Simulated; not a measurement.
Consider the cleavage of the Ge–Ge bond: `[CH3][Ge]([OH])([OH])[GeH3]` + HCl → `[CH3][Ge]([OH])([OH])[Cl]` + GeH₄.

Calculated with an electronic-structure code (gas phase, PBE0-D4/def2-TZVP geometries, no zero-point term in ΔE). CCSD(T)/CBS is the MP2 limit (def2-TZVPP, def2-QZVPP) plus CCSD(T) − MP2 in def2-TZVPP, frozen cores. This one scheme is used for every species. For Ge outer-core shells are correlated without core-valence functions, which leaves a few kJ/mol of doubt a bond. Scalar relativity is left out up to krypton. One conformer a species, not always the lowest.

| species | CCSD(T)/CBS(def2) energy (Eh) |
| --- | --- |
| `[CH3][Ge]([OH])([OH])[GeH3]` | -4345.51063 |
| HCl | -460.38127 |
| `[CH3][Ge]([OH])([OH])[Cl]` | -2727.42264 |
| GeH₄ | -2078.49493 |

Work out ΔE.

ΔE = (-2727.42264) + (-2078.49493) − (-4345.51063) − (-460.38127) = -0.02567 Eh = -67.4 kJ/mol.

Largest T1 diagnostic among the species: 0.012.

In def2-TZVPP, CCSD(T) changes the Hartree–Fock value by +26.6 kJ/mol (the triples alone add +1.6 kJ/mol) and MP2 changes it by +23.6 kJ/mol. From PBE to PBE0 (25 % exact exchange), in def2-TZVPP and without D4, ΔE moves by −6.6 kJ/mol.

Wall times of runs on species here: PBE0-D4/def2-TZVP relaxation (4 runs), 0.65 to 92 s each. They ran on 2 to 4 threads of AMD EPYC 7R13 (where recorded), plus one NVIDIA H100 GPU for one of the runs. Some shared hosts and GPUs; development build.
